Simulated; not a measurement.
Geometry (Å), basis def2-TZVP:
```xyz
5

B     -0.37254    -0.48773    -1.18169
H      0.29845    -1.43539    -1.48888
P      0.05602     0.19008     0.38110
H     -0.75134     1.28081     0.68183
H      0.70522     0.38155     1.60211
```

Output of a run of the program:

```
WARN dft: RAYON_NUM_THREADS=1 ignored (pool sized by the plan → 1); use --threads N
Functional definition: B3LYP
integrals: 0.02 GiB planned
583 factors; their error is unknown
mean field: 0.19 GiB planned
mean field evaluation 1: about -10009.7819 eV, gradient 2.8e1 eV
mean field evaluation 2: about -9999.2243 eV, gradient 5.5e1 eV
mean field evaluation 4: about -10012.7063 eV, gradient 2.0e0 eV
mean field evaluation 8: about -10012.7224 eV, gradient 3.2e-2 eV
mean field -10012.72616589 eV, -367.9608997270 hartree, gradient 7.5e-5 eV, S^2 0.000000; 0 other end points of the search recorded, 0 dependent functions left out
the calculation of the forces begins
reference -10012.72637897 eV, -367.9609075575 hartree; 12, 12 occupied and 74, 74 virtual orbitals, 583 factors
relax step   1: F+E_penalty+E_count = -10012.86466595 eV  Δ(F+E_penalty+E_count) = +0.000e0 eV  max|allowed force component| = 1.240e0 eV/Å  Δτ_max = 0.0000 Å  (25 SCF iters, accepted)
these checks for a lower state are left out or cut short: starts, cluster_reference, orbital_swaps, neighbouring_geometries, increment
integrals: 0.02 GiB planned
583 factors; their error is unknown
mean field: 0.19 GiB planned
mean field evaluation 16: about -10012.8997 eV, gradient 6.7e0 eV
mean field -10012.97603524 eV, -367.9700822560 hartree, gradient 2.1e-5 eV, S^2 0.000000; 0 other end points of the search recorded, 0 dependent functions left out
the calculation of the forces begins
reference -10012.97625276 eV, -367.9700902499 hartree; 12, 12 occupied and 74, 74 virtual orbitals, 583 factors
relax step   2: F+E_penalty+E_count = -10013.11350780 eV  Δ(F+E_penalty+E_count) = -2.488e-1 eV  max|allowed force component| = 4.305e-1 eV/Å  Δτ_max = 0.1184 Å  (29 SCF iters, accepted)
these checks for a lower state are left out or cut short: starts, cluster_reference, orbital_swaps, neighbouring_geometries, increment
integrals: 0.02 GiB planned
583 factors; their error is unknown
mean field: 0.19 GiB planned
mean field -10013.00970769 eV, -367.9713196958 hartree, gradient 1.1e-5 eV, S^2 0.000000; 0 other end points of the search recorded, 0 dependent functions left out
the calculation of the forces begins
reference -10013.00992698 eV, -367.9713277548 hartree; 12, 12 occupied and 74, 74 virtual orbitals, 583 factors
relax step   3: F+E_penalty+E_count = -10013.14701652 eV  Δ(F+E_penalty+E_count) = -3.351e-2 eV  max|allowed force component| = 1.390e-1 eV/Å  Δτ_max = 0.0791 Å  (30 SCF iters, accepted)
these checks for a lower state are left out or cut short: starts, cluster_reference, orbital_swaps, neighbouring_geometries, increment
integrals: 0.02 GiB planned
583 factors; their error is unknown
mean field: 0.19 GiB planned
mean field evaluation 32: about -10013.0160 eV, gradient 9.4e-2 eV
mean field -10013.01601270 eV, -367.9715514006 hartree, gradient 1.8e-5 eV, S^2 0.000000; 0 other end points of the search recorded, 0 dependent functions left out
the calculation of the forces begins
reference -10013.01623032 eV, -367.9715593979 hartree; 12, 12 occupied and 74, 74 virtual orbitals, 583 factors
relax step   4: F+E_penalty+E_count = -10013.15368949 eV  Δ(F+E_penalty+E_count) = -6.673e-3 eV  max|allowed force component| = 1.532e-1 eV/Å  Δτ_max = 0.0437 Å  (29 SCF iters, accepted)
these checks for a lower state are left out or cut short: starts, cluster_reference, orbital_swaps, neighbouring_geometries, increment
integrals: 0.02 GiB planned
583 factors; their error is unknown
mean field: 0.19 GiB planned
mean field -10013.01810069 eV, -367.9716281328 hartree, gradient 1.8e-5 eV, S^2 0.000000; 0 other end points of the search recorded, 0 dependent functions left out
the calculation of the forces begins
reference -10013.01831684 eV, -367.9716360764 hartree; 12, 12 occupied and 74, 74 virtual orbitals, 583 factors
relax step   5: F+E_penalty+E_count = -10013.15598392 eV  Δ(F+E_penalty+E_count) = -2.294e-3 eV  max|allowed force component| = 8.240e-2 eV/Å  Δτ_max = 0.0301 Å  (28 SCF iters, accepted)
these checks for a lower state are left out or cut short: starts, cluster_reference, orbital_swaps, neighbouring_geometries, increment
integrals: 0.02 GiB planned
583 factors; their error is unknown
mean field: 0.19 GiB planned
mean field -10013.01777063 eV, -367.9716160034 hartree, gradient 1.8e-5 eV, S^2 0.000000; 0 other end points of the search recorded, 0 dependent functions left out
the calculation of the forces begins
reference -10013.01798657 eV, -367.9716239390 hartree; 12, 12 occupied and 74, 74 virtual orbitals, 583 factors
relax step   6: F+E_penalty+E_count = -10013.15566985 eV  Δ(F+E_penalty+E_count) = +3.141e-4 eV  max|allowed force component| = 1.056e-1 eV/Å  Δτ_max = 0.0116 Å  (29 SCF iters, rejected (line search))
these checks for a lower state are left out or cut short: starts, cluster_reference, orbital_swaps, neighbouring_geometries, increment
integrals: 0.02 GiB planned
583 factors; their error is unknown
mean field: 0.19 GiB planned
mean field -10013.01827811 eV, -367.9716346528 hartree, gradient 1.8e-5 eV, S^2 0.000000; 0 other end points of the search recorded, 0 dependent functions left out
the calculation of the forces begins
reference -10013.01849412 eV, -367.9716425914 hartree; 12, 12 occupied and 74, 74 virtual orbitals, 583 factors
relax step   7: F+E_penalty+E_count = -10013.15616149 eV  Δ(F+E_penalty+E_count) = -1.776e-4 eV  max|allowed force component| = 8.980e-3 eV/Å  Δτ_max = 0.0051 Å  (30 SCF iters, accepted)
these checks for a lower state are left out or cut short: starts, cluster_reference, orbital_swaps, neighbouring_geometries, increment
integrals: 0.02 GiB planned
583 factors; their error is unknown
mean field: 0.19 GiB planned
mean field evaluation 64: about -10013.0186 eV, gradient 1.9e-5 eV
mean field -10013.01857813 eV, -367.9716456787 hartree, gradient 1.9e-5 eV, S^2 0.000000; 0 other end points of the search recorded, 0 dependent functions left out
the calculation of the forces begins
reference -10013.01879427 eV, -367.9716536216 hartree; 12, 12 occupied and 74, 74 virtual orbitals, 583 factors
relax step   8: F+E_penalty+E_count = -10013.15647165 eV  Δ(F+E_penalty+E_count) = -3.102e-4 eV  max|allowed force component| = 7.377e-2 eV/Å  Δτ_max = 0.0194 Å  (29 SCF iters, accepted)
these checks for a lower state are left out or cut short: starts, cluster_reference, orbital_swaps, neighbouring_geometries, increment
integrals: 0.02 GiB planned
583 factors; their error is unknown
mean field: 0.19 GiB planned
mean field -10013.02673006 eV, -367.9719452564 hartree, gradient 2.0e-5 eV, S^2 0.000000; 0 other end points of the search recorded, 0 dependent functions left out
the calculation of the forces begins
reference -10013.02694853 eV, -367.9719532850 hartree; 12, 12 occupied and 74, 74 virtual orbitals, 583 factors
relax step   9: F+E_penalty+E_count = -10013.16463829 eV  Δ(F+E_penalty+E_count) = -8.167e-3 eV  max|allowed force component| = 3.138e-1 eV/Å  Δτ_max = 0.1469 Å  (30 SCF iters, accepted)
these checks for a lower state are left out or cut short: starts, cluster_reference, orbital_swaps, neighbouring_geometries, increment
integrals: 0.02 GiB planned
583 factors; their error is unknown
mean field: 0.19 GiB planned
mean field -10013.05150610 eV, -367.9728557590 hartree, gradient 1.7e-5 eV, S^2 0.000000; 0 other end points of the search recorded, 0 dependent functions left out
the calculation of the forces begins
reference -10013.05172383 eV, -367.9728637604 hartree; 12, 12 occupied and 74, 74 virtual orbitals, 583 factors
relax step  10: F+E_penalty+E_count = -10013.19009943 eV  Δ(F+E_penalty+E_count) = -2.546e-2 eV  max|allowed force component| = 4.700e-1 eV/Å  Δτ_max = 0.2000 Å  (34 SCF iters, accepted)
these checks for a lower state are left out or cut short: starts, cluster_reference, orbital_swaps, neighbouring_geometries, increment
integrals: 0.02 GiB planned
583 factors; their error is unknown
mean field: 0.19 GiB planned
mean field -10013.07035987 eV, -367.9735486224 hartree, gradient 1.9e-5 eV, S^2 0.000000; 0 other end points of the search recorded, 0 dependent functions left out
the calculation of the forces begins
reference -10013.07057712 eV, -367.9735566063 hartree; 12, 12 occupied and 74, 74 virtual orbitals, 583 factors
relax step  11: F+E_penalty+E_count = -10013.20940920 eV  Δ(F+E_penalty+E_count) = -1.931e-2 eV  max|allowed force component| = 8.513e-2 eV/Å  Δτ_max = 0.0560 Å  (29 SCF iters, accepted)
these checks for a lower state are left out or cut short: starts, cluster_reference, orbital_swaps, neighbouring_geometries, increment
integrals: 0.02 GiB planned
583 factors; their error is unknown
mean field: 0.19 GiB planned
mean field -10013.07180703 eV, -367.9736018045 hartree, gradient 1.7e-5 eV, S^2 0.000000; 0 other end points of the search recorded, 0 dependent functions left out
the calculation of the forces begins
reference -10013.07202400 eV, -367.9736097779 hartree; 12, 12 occupied and 74, 74 virtual orbitals, 583 factors
relax step  12: F+E_penalty+E_count = -10013.21120630 eV  Δ(F+E_penalty+E_count) = -1.797e-3 eV  max|allowed force component| = 4.393e-2 eV/Å  Δτ_max = 0.0247 Å  (31 SCF iters, accepted)
these checks for a lower state are left out or cut short: starts, cluster_reference, orbital_swaps, neighbouring_geometries, increment
integrals: 0.02 GiB planned
583 factors; their error is unknown
mean field: 0.19 GiB planned
mean field evaluation 96: about -10013.0721 eV, gradient 9.4e-2 eV
mean field -10013.07210171 eV, -367.9736126339 hartree, gradient 1.8e-5 eV, S^2 0.000000; 0 other end points of the search recorded, 0 dependent functions left out
the calculation of the forces begins
reference -10013.07231838 eV, -367.9736205964 hartree; 12, 12 occupied and 74, 74 virtual orbitals, 583 factors
relax step  13: F+E_penalty+E_count = -10013.21155267 eV  Δ(F+E_penalty+E_count) = -3.464e-4 eV  max|allowed force component| = 2.221e-2 eV/Å  Δτ_max = 0.0087 Å  (31 SCF iters, accepted)
these checks for a lower state are left out or cut short: starts, cluster_reference, orbital_swaps, neighbouring_geometries, increment
integrals: 0.02 GiB planned
583 factors; their error is unknown
mean field: 0.19 GiB planned
mean field -10013.07212277 eV, -367.9736134078 hartree, gradient 1.8e-5 eV, S^2 0.000000; 0 other end points of the search recorded, 0 dependent functions left out
the calculation of the forces begins
reference -10013.07233920 eV, -367.9736213615 hartree; 12, 12 occupied and 74, 74 virtual orbitals, 583 factors
relax step  14: F+E_penalty+E_count = -10013.21159226 eV  Δ(F+E_penalty+E_count) = -3.959e-5 eV  max|allowed force component| = 1.009e-2 eV/Å  Δτ_max = 0.0055 Å  (31 SCF iters, accepted)
these checks for a lower state are left out or cut short: starts, cluster_reference, orbital_swaps, neighbouring_geometries, increment
integrals: 0.02 GiB planned
583 factors; their error is unknown
mean field: 0.19 GiB planned
mean field -10013.07214566 eV, -367.9736142490 hartree, gradient 2.6e-5 eV, S^2 0.000000; 0 other end points of the search recorded, 0 dependent functions left out
the calculation of the forces begins
reference -10013.07236215 eV, -367.9736222046 hartree; 12, 12 occupied and 74, 74 virtual orbitals, 583 factors
relax step  15: F+E_penalty+E_count = -10013.21161050 eV  Δ(F+E_penalty+E_count) = -1.824e-5 eV  max|allowed force component| = 3.618e-3 eV/Å  Δτ_max = 0.0015 Å  (23 SCF iters, accepted)
these checks for a lower state are left out or cut short: starts, cluster_reference, orbital_swaps, neighbouring_geometries, increment
integrals: 0.02 GiB planned
583 factors; their error is unknown
mean field: 0.19 GiB planned
mean field -10013.07214065 eV, -367.9736140646 hartree, gradient 5.5e-5 eV, S^2 0.000000; 0 other end points of the search recorded, 0 dependent functions left out
the calculation of the forces begins
reference -10013.07235712 eV, -367.9736220198 hartree; 12, 12 occupied and 74, 74 virtual orbitals, 583 factors
relax step  16: F+E_penalty+E_count = -10013.21161113 eV  Δ(F+E_penalty+E_count) = -6.285e-7 eV  max|allowed force component| = 3.663e-4 eV/Å  Δτ_max = 0.0004 Å  (18 SCF iters, accepted)
integrals: 0.02 GiB planned
583 factors; their error is unknown
mean field: 0.19 GiB planned
mean field evaluation 128: about -10013.0721 eV, gradient 1.7e-2 eV
mean field -10013.07214065 eV, -367.9736140646 hartree, gradient 5.5e-5 eV, S^2 0.000000; 1 other end points of the search recorded, 0 dependent functions left out
the calculation of the forces begins
reference -10013.07235712 eV, -367.9736220198 hartree; 12, 12 occupied and 74, 74 virtual orbitals, 583 factors
Total energy: -10013.21182760 eV, -367.9787474656 hartree
Atom 0 at    -0.413646    -0.529655    -1.188203 Å, force    -0.000254     0.000016     0.000010 eV/Å
Atom 1 at     0.371933    -1.461571    -1.272484 Å, force     0.000295    -0.000194    -0.000125 eV/Å
Atom 2 at     0.160510     0.550671     0.205088 Å, force     0.000298    -0.000195     0.000176 eV/Å
Atom 3 at    -0.897134     1.288941     0.785137 Å, force    -0.000228     0.000366     0.000178 eV/Å
Atom 4 at     0.714145     0.080934     1.464943 Å, force    -0.000111     0.000006    -0.000238 eV/Å
Dipole moment:     0.409242     0.280224     0.912768 e Å
```

Q: Write an input that produces this run.

A: One answer among several that fit: 
Input:
```yaml
crystal:
  periodic: [false, false, false]
  atoms:
    - {symbol: B, position_ang: [-0.37254035, -0.48773278, -1.18168603]}
    - {symbol: H, position_ang: [0.29844731, -1.43539371, -1.48887815]}
    - {symbol: P, position_ang: [0.05601976, 0.19008205, 0.38110390]}
    - {symbol: H, position_ang: [-0.75134055, 1.28080891, 0.68182747]}
    - {symbol: H, position_ang: [0.70522162, 0.38155467, 1.60211343]}
basis:
  gaussian:
    orbitals: def2-TZVP
hamiltonian:
  xc: b3lyp
  dispersion: d3bj
total_charge: -1
relax: {f_tol: 0.002, max_steps: 150}
```
